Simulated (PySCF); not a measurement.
**17O chemical shifts**

One averaged value for each set of equivalent atoms, no solvent, a single conformation, relativity neglected. Geometry: GFN2-xTB; shieldings: GIAO PBE0/pcSseg-1; PySCF 2.14.

Shieldings were converted by a linear fit to measured shifts: 17O (scatter 10.7 ppm rms, 12.2 ppm with the 3 outliers that the fit left out vs liquid water, solution or neat liquid). Occasional misses reach two or three times the rms, and more in compound classes unlike the fitted ones.

(1) Give the 17O shifts of `FCOC1=CCC[SiH2]1`, `C=CCC(=C=O)[SiH2][SiH3]`, `O=C(O)[C@H]1C=C1[SiH2]CCl`.

(2) Order these by 17O shift, lowest first.
A. CCN(C)C(C)=O
B. C#C[SiH2][C@H]1CCO[SiH2]1
C. CC(=O)[Si@@H]1C=CC[SiH2]1
D. CC[C@@](C)(C=O)CC[SiH3]
E. C=C[SiH2]C(=C=O)[SiH2]C
F. FCOC1=CC[SiH2]C1

## Answers

(1) 
```csv
compound,environment,δ (ppm)
FCOC1=CCC[SiH2]1,ether oxygen,97.7
C=CCC(=C=O)[SiH2][SiH3],carbonyl oxygen,253.9
[O:1]=[C:2]([OH:3])[C@H:4]1[CH:5]=[C:6]1[SiH2:7][CH2:8][Cl:9],O1: carbonyl oxygen,330.6
[O:1]=[C:2]([OH:3])[C@H:4]1[CH:5]=[C:6]1[SiH2:7][CH2:8][Cl:9],O3: acid hydroxyl oxygen,156.1
```

(2) B (-10.3 ppm, oxygen bonded to C, Si, in a 5-membered ring), F (109.5 ppm, ether oxygen), E (201.7 ppm, carbonyl oxygen), A (352.9 ppm, amide-type carbonyl oxygen), D (583.4 ppm, aldehyde oxygen), C (749.1 ppm, carbonyl oxygen).

In solution the two oxygens of a carboxylic acid give one averaged line by proton exchange, and hydrogen bonding shields acid and N–H amide carbonyl oxygens by tens of ppm; neither is in these numbers.

Timing: 9 timed runs behind this (PBE0/pcSseg-1 NMR shielding; inputs of 16 to 25 atoms) took 24 to 94 s of wall time each (median 67 s), on one thread of various Arm Neoverse processors. The hosts were shared with other jobs.
